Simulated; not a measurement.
`C[O][In]([SH])[O][SiH3]` + `F[SiH](Cl)O[SiH3]` → `[SiH3][O][In]([SH])[O][SiH3]` + `CO[SiH](F)Cl`  (redistribution)

Gas-phase electronic energies from the program, PBE0-D4/def2-TZVP geometries. CCSD(T)/CBS is the MP2 limit (def2-TZVPP, def2-QZVPP) plus CCSD(T) − MP2 in def2-TZVPP, frozen cores. DFT in def2-TZVPP. B3LYP here is the variant with VWN-RPA as its local correlation; programs differ in this. def2 core potentials past Kr. For In outer-core shells are correlated without core-valence functions, which leaves a few kJ/mol of doubt a bond. One conformer a species, not always the lowest.

```csv
level,ΔE (kJ/mol),difference from CCSD(T)/CBS
PBE0-D4,-7.6,0.8
ωB97M-V,-9.3,-0.9
r2SCAN,-5.9,2.5
B3LYP,-4.7,3.7
HF/def2-TZVPP,-9.6,-1.2
MP2/def2-TZVPP,-9.5,-1.1
CCSD/def2-TZVPP,-8.6,-0.2
CCSD(T)/def2-TZVPP,-8.6,-0.2
MP2/def2-QZVPP,-9.2,-0.8
HF/CBS(def2),-9.2,-0.8
CCSD(T)/CBS,-8.4,0
```

Largest T1 diagnostic among the species: 0.016.

CCSD(T)/CBS has its own doubt, a few kJ/mol and more with outer-core shells, so smaller differences from it don't rank the levels.

Wall-clock times of runs on species here: PBE0-D4/def2-TZVP vibrational analysis (3 runs), 58 s to 2.8 min each. They ran on 2 to 4 threads of various AMD EPYC, Arm Neoverse and Intel Xeon processors, plus one NVIDIA H100 GPU for one of the runs. Shared hosts and GPUs; development build.
